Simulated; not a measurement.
Reactions of CH₈B₂N₂ (`BNBNC`).

Gas-phase electronic energies from the program, PBE0-D4/def2-TZVP geometries. CCSD(T)/CBS adds triple-zeta CCSD(T) − MP2 to the extrapolated MP2 energy (def2 sets, frozen cores). This one scheme is used for every species. DFT in def2-TZVPP. For As outer-core shells are correlated without core-valence functions, which leaves a few kJ/mol of doubt a bond. Scalar relativity is left out up to krypton. Each species was taken in one conformer, which may not be the lowest. Close contacts that the SMILES don't draw, and that count in the energies: H···B 1.36 Å in `B[As](C)[SiH3]`.

```
                                            reaction  CCSD(T)/CBS(def2) (kcal/mol)
                       `BNBNC` + H–F → `BF` + `CNBN`                             ?
`BNBNC` + `[SiH3]C[AsH2]` → `B[AsH]C[SiH3]` + `CNBN`                          22.8
                   `BNBNC` + `OCF` → `CNBOCF` + `BN`                         -10.7
       `BNBNC` + `N[SiH2]CO` → `BN[SiH2]CO` + `CNBN`                          -3.0
               `BNBNC` + `CCNC` → `BN(C)CC` + `CNBN`                          -8.4
                    `BNBNC` + CH₃OH → `BOC` + `CNBN`                          -6.9
`BNBNC` + `C[AsH][SiH3]` → `B[As](C)[SiH3]` + `CNBN`                             ?
```

(1) Fill in the missing values. (Best estimate.)

Largest T1 diagnostic: 0.014, for `BOC`.

Answers

(1) The program gave: `BNBNC` + H–F → `BF` + `CNBN`: -4.2 kcal/mol; `BNBNC` + `C[AsH][SiH3]` → `B[As](C)[SiH3]` + `CNBN`: +18.5 kcal/mol.

Wall-clock times of runs on species here (2 to 15 atoms): PBE0-D4/def2-TZVPP single point (17 runs), 0.15 to 10 s each; PBE0-D4/def2-TZVP relaxation (17 runs), 0.76 s to 2.7 min each; PBE0-D4/def2-TZVP vibrational analysis (13 runs), 1.2 s to 17 min each; CCSD(T)/def2-TZVPP single point (17 runs), 0.25 s to 14 min each. They ran on 2 to 4 threads of various AMD EPYC, Arm Neoverse and Intel Xeon processors (where recorded). Some hosts were shared, and the program was a development build.
